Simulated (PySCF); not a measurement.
## Spinor energies of Am(68+) (americium, charge +68)

Start: [Ar] 3d9; 3d3/2 filled at m_j = -1/2, +1/2, +3/2; 3d5/2 filled at m_j = -5/2, -3/2, -1/2, +1/2, +3/2, +5/2. Calculated with PySCF 2.14 in an even-tempered Gaussian basis (15 s from 24 bohr⁻², ratio 2.8; 13 p from 31 bohr⁻², ratio 2.8; 8 d from 31 bohr⁻², ratio 2.8; 3 f from 110 bohr⁻², ratio 3): generalised Hartree-Fock with the X2C-1e Hamiltonian and a Gaussian nucleus; one run each with spin-orbit coupling (SO) screened by Boettger's factors, then bare. This is a chosen level, not necessarily the ground level.

```json
{"spinor shell": "1s1/2", "electrons": "2", "ε, screened SO (eV)": "-130410.7", "ε, bare SO (eV)": "-130406.4", "weight of nominal j (bare SO)": "1.000", "rms radius, bare SO (bohr)": "0.0145"}
{"spinor shell": "2s1/2", "electrons": "2", "ε, screened SO (eV)": "-28544.9", "ε, bare SO (eV)": "-28543.9", "weight of nominal j (bare SO)": "1.000", "rms radius, bare SO (bohr)": "0.0588"}
{"spinor shell": "2p1/2", "electrons": "2", "ε, screened SO (eV)": "-27718.6", "ε, bare SO (eV)": "-27817.9", "weight of nominal j (bare SO)": "1.000", "rms radius, bare SO (bohr)": "0.0488"}
{"spinor shell": "2p3/2", "electrons": "4", "ε, screened SO (eV)": "-23201.7", "ε, bare SO (eV)": "-23178.8", "weight of nominal j (bare SO)": "1.000", "rms radius, bare SO (bohr)": "0.0589"}
{"spinor shell": "3s1/2", "electrons": "2", "ε, screened SO (eV)": "-10459.9", "ε, bare SO (eV)": "-10459.7", "weight of nominal j (bare SO)": "1.000", "rms radius, bare SO (bohr)": "0.147"}
{"spinor shell": "3p1/2", "electrons": "2", "ε, screened SO (eV)": "-10094.3", "ε, bare SO (eV)": "-10118.2", "weight of nominal j (bare SO)": "1.000", "rms radius, bare SO (bohr)": "0.139"}
{"spinor shell": "3p3/2", "electrons": "4", "ε, screened SO (eV)": "-8976.3", "ε, bare SO (eV)": "-8970.5", "weight of nominal j (bare SO)": "1.000", "rms radius, bare SO (bohr)": "0.158"}
{"spinor shell": "3d3/2", "electrons": "3", "ε, screened SO (eV)": "-8460.4", "ε, bare SO (eV)": "-8477.7", "weight of nominal j (bare SO)": "1.000", "rms radius, bare SO (bohr)": "0.135"}
{"spinor shell": "3d5/2", "electrons": "6", "ε, screened SO (eV)": "-8234.1", "ε, bare SO (eV)": "-8224.0", "weight of nominal j (bare SO)": "1.000", "rms radius, bare SO (bohr)": "0.140"}
```

```json
{"quantity": "E (hartree)", "screened SO": "-26033.08643", "bare SO": "-26037.84028"}
{"quantity": "M_J", "screened SO": "3/2", "bare SO": "3/2"}
{"quantity": "⟨J²⟩", "screened SO": "3.750", "bare SO": "3.750"}
{"quantity": "⟨L²⟩", "screened SO": "6.196", "bare SO": "6.207"}
{"quantity": "⟨S²⟩", "screened SO": "0.946", "bare SO": "0.957"}
```

Each row is a mean over spinors that exchange with the open shell spreads.

Breit and QED terms are absent; they matter most for the inner s and p1/2 levels.

Densities and radii are taken from the X2C orbitals without a picture-change correction, which distorts them close to the nucleus.
